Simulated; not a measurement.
The pair A = HI (SMILES I) (first 2 atoms), B = Si2H6 (SMILES [SiH3][SiH3]); geometry from B3LYP-D3(BJ)/def2-TZVP.
(charge 0, multiplicity 1):
```xyz
10

I     -0.612    -0.355    -0.570
H      0.324    -0.252     0.743
Si    -0.404     0.023     3.740
Si     0.090     0.207     6.024
H     -1.224    -1.182     3.471
H      0.854    -0.090     2.957
H     -1.137     1.219     3.260
H     -1.163     0.325     6.809
H      0.925     1.407     6.272
H      0.830    -0.993     6.484
```

Frozen-core correlation. Filled d and f shells under p-block atoms count as core. MP2 and its Hartree–Fock in def2-QZVPPD are density fitted.

The values were computed with an electronic-structure code (Gaussian orbitals). Each number belongs to the level named beside it. In def2 rows elements past Kr take small-core potentials, without spin–orbit coupling.

Total energies (hartree), monomers frozen at their geometry in the pair:

```tsv
structure	HF/def2-QZVPPD	B3LYP/def2-TZVPPD	MP2/def2-SVPD
AB	-878.6258412	-881.0494055	-878.7362586
A in the pair's basis	-297.2439590	-298.4061275	-297.3480511
B in the pair's basis	-581.3837872	-582.6441051	-581.3872551
A	-297.2439558	-298.4060959	-297.3471560
B	-581.3837834	-582.6440612	-581.3864551
```

**Question.** Work out the interaction energy without and with the counterpoise correction, and the superposition error, for each level.

**Answer.** 
E(AB) − E(A) − E(B), times 627.509 kcal/mol, with the monomers in their own basis and then in the pair's basis:
- HF/def2-QZVPPD: 1.19 uncorrected, 1.20 corrected; the monomers gain 0.00 kcal/mol from borrowed functions
- B3LYP/def2-TZVPPD: 0.47 uncorrected, 0.52 corrected; the monomers gain 0.05 kcal/mol from borrowed functions
- MP2/def2-SVPD: -1.66 uncorrected, -0.60 corrected; the monomers gain 1.06 kcal/mol from borrowed functions

The program is a quantum-chemistry and plane-wave code.
